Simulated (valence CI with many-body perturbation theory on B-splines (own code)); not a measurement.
**Missing levels of Mc43+**

Computed by relativistic CI+MBPT: four valence electrons over a frozen Dirac-Fock core [Xe] 4f14, a basis of 9 s, 9 p, 10 d, 8 f, 5 g, 3 h, 1 i functions for each j, with the one-electron correlation potential Σ1, the two-electron term Σ2, the three-electron term Σ3, Breit, model QED; selected CI, second order for the rest (own B-spline code, finite nucleus).

No measured spectrum was set against this ion. As an estimate, large intervals hold to a few tenths of a per cent, small ones and those within an open d or f shell to about a per cent. The list stops below the first excitations out of the core. Only levels of the ground parity were solved; by the run's estimate the other parity begins above the list, which can be wrong where configurations are misplaced. The start configuration was taken from a lighter ion of the sequence.

| Level | E (cm⁻¹) |
| --- | --- |
| (5d3/2^4) J=0 | 0 |
| (5d3/2^3 5d5/2) J=1 | 355510 |
| (5d3/2^3 5d5/2) J=4 | ? |
| (5d3/2^3 5d5/2) J=2 | 399870 |
| (5d3/2^3 5d5/2) J=3 | 407730 |
| (5d3/2^2 5d5/2^2) J=2 [a] | ? |
| (5d3/2^2 5d5/2^2) J=0 [a] | ? |
| (5d3/2^2 5d5/2^2) J=4 [a] | ? |
| (5d3/2^2 5d5/2^2) J=3 [a] | 749620 |
| (5d3/2^2 5d5/2^2) J=5 | 762030 |
| (5d3/2^2 5d5/2^2) J=6 | 772840 |
| (5d3/2^2 5d5/2^2) J=1 | 774300 |
| (5d3/2^2 5d5/2^2) J=3 [b] | 781140 |
| (5d3/2^2 5d5/2^2) J=4 [b] | 786830 |
| (5d3/2^2 5d5/2^2) J=2 [b] | 789410 |
| (5d3/2^2 5d5/2^2) J=2 [c] | 823330 |
| (5d3/2^2 5d5/2^2) J=4 [c] | 836520 |
| (5d3/2^2 5d5/2^2) J=2 [d] | ? |
| (5d3/2^2 5d5/2^2) J=0 [b] | ? |
| (5d3/2 5d5/2^3) J=4 | 1127000 |

Levels are named by their leading jj configuration (3d3/2^4 stands for four electrons in 3d with j = 3/2), which in mixed levels can hold well under half, so a name can repeat and another be missing. Letters in brackets count levels of one name in rising energy.

Task: The levels stand in rising order. What does the calculation give for the missing energies?

Result: (5d3/2^3 5d5/2) J=4 391450; (5d3/2^2 5d5/2^2) J=2 [a] 733880; (5d3/2^2 5d5/2^2) J=0 [a] 735990; (5d3/2^2 5d5/2^2) J=4 [a] 746610; (5d3/2^2 5d5/2^2) J=2 [d] 871960; (5d3/2^2 5d5/2^2) J=0 [b] 919180.

Run time: the calculation behind this needed 2.4 min on one thread of Arm Neoverse V1. The host was shared with other jobs, which can slow a run.
